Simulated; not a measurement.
Es V, 95 electrons, occupied as [Rn] 5f9.

Method: Dirac Kohn-Sham, PBE, spin-unpolarised, spherical densities, finite nucleus; open shells fill j = l - 1/2 first; Fermi nuclear charge, rms radius 5.85 fm (estimated from 0.836 A^(1/3) + 0.57 fm); computed with a radial shooting solver on a logarithmic mesh with Libxc functionals.

Energy parts (hartree):
| part | energy |
|---|---|
| total | -33966.5603 |
| kinetic | 43410.7054 |
| electron-nucleus | -89203.3656 |
| Hartree | 12374.4403 |
| exchange-correlation | -548.3404 |

Orbitals (lengths in bohr, moments of r in powers of bohr; <r^-3> diverges for s and p1/2):
\begin{tabular}{lrrrrr}
orbital & occ. & eigenvalue (hartree) & <r> & <r^-3> & small-component weight \\ \hline
1s1/2 & 2 & -5094.705 & 0.01220 & - & 1.51e-01 \\
2s1/2 & 2 & -980.4672 & 0.05032 & - & 3.62e-02 \\
2p1/2 & 2 & -949.3405 & 0.04025 & - & 3.65e-02 \\
2p3/2 & 4 & -745.4246 & 0.05148 & 46290 & 2.98e-02 \\
3s1/2 & 2 & -254.4510 & 0.1315 & - & 1.26e-02 \\
3p1/2 & 2 & -239.9021 & 0.1229 & - & 1.26e-02 \\
3p3/2 & 4 & -192.0217 & 0.1430 & 11860 & 1.06e-02 \\
3d3/2 & 4 & -169.0407 & 0.1227 & 2127 & 1.05e-02 \\
3d5/2 & 6 & -159.7690 & 0.1285 & 1562 & 1.00e-02 \\
4s1/2 & 2 & -68.76370 & 0.2839 & - & 4.70e-03 \\
4p1/2 & 2 & -61.99078 & 0.2808 & - & 4.60e-03 \\
4p3/2 & 4 & -49.05185 & 0.3193 & 3261 & 3.84e-03 \\
4d3/2 & 4 & -38.32648 & 0.3132 & 557.6 & 3.63e-03 \\
4d5/2 & 6 & -36.01609 & 0.3243 & 397.4 & 3.45e-03 \\
4f5/2 & 6 & -21.88628 & 0.3075 & 102.5 & 3.11e-03 \\
4f7/2 & 8 & -21.24866 & 0.3128 & 94.97 & 3.04e-03 \\
5s1/2 & 2 & -17.05109 & 0.5784 & - & 1.62e-03 \\
5p1/2 & 2 & -14.26456 & 0.5960 & - & 1.52e-03 \\
5p3/2 & 4 & -10.93911 & 0.6764 & 833.8 & 1.24e-03 \\
5d3/2 & 4 & -6.84499 & 0.7398 & 122.3 & 1.02e-03 \\
5d5/2 & 6 & -6.34873 & 0.7670 & 85.57 & 9.61e-04 \\
5f5/2 & 6 & -1.86549 & 1.042 & 12.48 & 5.41e-04 \\
5f7/2 & 3 & -1.79146 & 1.068 & 11.28 & 5.18e-04 \\
6s1/2 & 2 & -3.74094 & 1.250 & - & 4.12e-04 \\
6p1/2 & 2 & -2.88038 & 1.371 & - & 3.40e-04 \\
6p3/2 & 4 & -2.30181 & 1.591 & 138.9 & 2.53e-04 \\
6d3/2 & 0 & -1.31482 & 2.087 & 12.97 & 1.42e-04 \\
6d5/2 & 0 & -1.26287 & 2.168 & 8.973 & 1.32e-04 \\
7s1/2 & 0 & -1.23784 & 2.758 & - & 9.44e-05 \\
7p1/2 & 0 & -1.00989 & 3.099 & - & 7.73e-05 \\
7p3/2 & 0 & -0.89109 & 3.451 & 30.85 & 6.60e-05 \\
\end{tabular}

The highest occupied level is 5f7/2 at -48.748 eV. For comparison, the ionisation energy in NIST's Atomic Spectra Database is 54 eV (theoretical). In exact Kohn-Sham theory the highest level is minus the ionisation energy, but local and semilocal functionals leave it too shallow, through self-interaction and a potential that decays too fast; potentials with the right tail come closer. The density falls to 0.001 e/bohr^3 at r = 3.20 bohr.

Beside tabulated values, note that spin-unpolarised runs miss the spin-polarisation part of the exchange energy of open shells.

Timing: the calculation behind this took 0.29 s of wall time on one thread (processor not recorded).
